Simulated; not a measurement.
`C[N]=[Mo]([OH])(=[N]C)[O]C`. The species carries charge 0 and has multiplicity 1. Mo takes the def2 core potential. Geometry: relaxed with PBE0-D4/def2-TZVP. It is one conformer, not always the lowest.

```xyz
18

C    -0.879    1.243   -2.026
N    -0.354    0.145   -1.299
Mo   -0.069   -0.905    0.045
O    -0.818   -2.607   -0.384
N    -0.863   -0.271    1.442
C    -1.583    0.596    2.301
O     1.784   -0.956    0.377
C     2.894   -0.426   -0.289
H    -1.450    1.923   -1.384
H    -1.538    0.890   -2.827
H    -0.068    1.814   -2.490
H    -1.317   -3.072    0.291
H    -2.013    1.445    1.757
H    -0.931    0.988    3.090
H    -2.404    0.055    2.786
H     3.294    0.429    0.266
H     2.642   -0.100   -1.304
H     3.674   -1.191   -0.352
```

(1) What is the dipole moment at B3LYP/def2-TZVPP? (Best estimate.)

(2) And with PBE, r2SCAN, ωB97M-V? (Estimate.)

(3) Give the Mulliken charges with B3LYP, PBE, r2SCAN in def2-TZVPP. (An estimate is asked.)

## Answers

(1) Computed: 2.11 D, with components (-0.67, 1.93, 0.52) D in this frame, pointing from negative to positive charge.

(2) Computed: PBE 1.98 D, r2SCAN 2.03 D, ωB97M-V 2.17 D.

(3) Computed: 
```json
{"atom": "C1", "B3LYP": "-0.13", "PBE": "-0.14", "r2SCAN": "0.00"}
{"atom": "N2", "B3LYP": "-0.59", "PBE": "-0.53", "r2SCAN": "-0.61"}
{"atom": "Mo3", "B3LYP": "1.51", "PBE": "1.30", "r2SCAN": "1.51"}
{"atom": "O4", "B3LYP": "-0.54", "PBE": "-0.49", "r2SCAN": "-0.55"}
{"atom": "N5", "B3LYP": "-0.59", "PBE": "-0.52", "r2SCAN": "-0.61"}
{"atom": "C6", "B3LYP": "-0.13", "PBE": "-0.14", "r2SCAN": "0.00"}
{"atom": "O7", "B3LYP": "-0.53", "PBE": "-0.45", "r2SCAN": "-0.52"}
{"atom": "C8", "B3LYP": "-0.08", "PBE": "-0.10", "r2SCAN": "0.05"}
{"atom": "H9", "B3LYP": "0.09", "PBE": "0.09", "r2SCAN": "0.05"}
{"atom": "H10", "B3LYP": "0.11", "PBE": "0.10", "r2SCAN": "0.07"}
{"atom": "H11", "B3LYP": "0.10", "PBE": "0.10", "r2SCAN": "0.06"}
{"atom": "H12", "B3LYP": "0.20", "PBE": "0.20", "r2SCAN": "0.22"}
{"atom": "H13", "B3LYP": "0.09", "PBE": "0.09", "r2SCAN": "0.05"}
{"atom": "H14", "B3LYP": "0.10", "PBE": "0.10", "r2SCAN": "0.06"}
{"atom": "H15", "B3LYP": "0.10", "PBE": "0.10", "r2SCAN": "0.06"}
{"atom": "H16", "B3LYP": "0.09", "PBE": "0.09", "r2SCAN": "0.05"}
{"atom": "H17", "B3LYP": "0.09", "PBE": "0.09", "r2SCAN": "0.05"}
{"atom": "H18", "B3LYP": "0.10", "PBE": "0.10", "r2SCAN": "0.06"}
```

B3LYP here is the variant with VWN-RPA as its local correlation; programs differ in this.

Wall times of runs on this molecule (18 atoms): PBE0-D4/def2-TZVPP single point, 4.9 s; B97M-V/def2-TZVPP single point, 7.5 s; wB97M-V/def2-TZVPP single point, 7.5 s; PBE0-D4/def2-TZVP relaxation, 68 s. They ran on one NVIDIA H100 GPU, with 4 threads of AMD EPYC 7R13. The hosts and some GPUs were shared, so the times are rough. The program was a development build.
